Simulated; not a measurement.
`CO[SiH2][GeH3]` + H₂S → `[SH][GeH3]` + `CO[SiH3]` at 600 K and 1 bar (cleavage of the Ge–Si bond).

Isolated molecules relaxed with PBE0-D4/def2-TZVP; ΔE leaves out vibrations. CCSD(T)/CBS is the MP2 limit (def2-TZVPP, def2-QZVPP) plus CCSD(T) − MP2 in def2-TZVPP, frozen cores. This one scheme is used for every species. For Ge outer-core shells are correlated without core-valence functions, which leaves a few kJ/mol of doubt a bond. Scalar relativity is left out up to krypton. Each species was taken in one conformer, which may not be the lowest.

| species | CCSD(T)/CBS energy (Eh) | H − E (kJ/mol) | S (J/(mol·K)) |
| --- | --- | --- | --- |
| `CO[SiH2][GeH3]` | -2483.24690 | 285.9 | 478.4 |
| H₂S | -398.97279 | 60.8 | 230.9 |
| `[SH][GeH3]` | -2476.30083 | 123.6 | 342.5 |
| `CO[SiH3]` | -405.93001 | 222.4 | 366.2 |

H − E and S are ideal-gas, rigid-rotor, harmonic terms from PBE0-D4/def2-TZVP, for one conformer and one mirror image of each species. 1 Eh = 2625.50 kJ/mol, R = 8.31446 J/(mol·K).

Question: By hand: ΔE, ΔH, ΔS and ΔG.

Answer: ΔE = (-2476.30083) + (-405.93001) − (-2483.24690) − (-398.97279) = -0.01115 Eh = -29.3 kJ/mol. Δ(H − E) = 123.6 + 222.4 − 285.9 − 60.8 = -0.7, so ΔH = -30.0 kJ/mol. ΔS = 342.5 + 366.2 − 478.4 − 230.9 = -0.6 J/(mol·K). ΔG = -30.0 − 600 × (-0.6)/1000 = -29.6 kJ/mol.

Question: By hand: the equilibrium constant, and the temperature at which ΔG would vanish if ΔH and ΔS stayed fixed.

Answer: log₁₀ K = −ΔG/(RT ln 10) = 2.6. ΔG = 0 at ΔH/ΔS = 50000 K, far beyond where these terms or the molecules hold.

The number of gas molecules stays the same, so ΔS is small and ΔH decides. A doubt of 5 kJ/mol in ΔE shifts log₁₀ K by 0.4 here. Other conformers and mirror images would add mixing entropy, several J/(mol·K) or more a flexible species. Modes under 60 cm⁻¹, often nearly free rotors, make the harmonic entropy too high. These are equilibria of isolated gas molecules and say nothing of rates. Largest T1 diagnostic: 0.012 (customary marks: 0.02 for closed shells, 0.045 for open ones).

Wall times of runs on species here (3 to 12 atoms): PBE0-D4/def2-TZVPP single point (4 runs), 0.25 to 3.7 s each on 2 to 4 threads; CCSD(T)/def2-QZVPP single point, 8 s on 2 threads; PBE0-D4/def2-TZVP relaxation (4 runs), 0.6 to 44 s each on 2 to 4 threads; MP2/def2-QZVPP single point (3 runs), 7.5 to 29 s each on 2 to 4 threads; CCSD(T)/def2-TZVPP single point (4 runs), 0.3 s to 3.8 min each on 2 to 4 threads; PBE0-D4/def2-TZVP vibrational analysis (4 runs), 2.9 s to 2.8 min each on 2 to 4 threads. The processor was Arm Neoverse V1 (where recorded). Some hosts were shared, and the program was a development build.
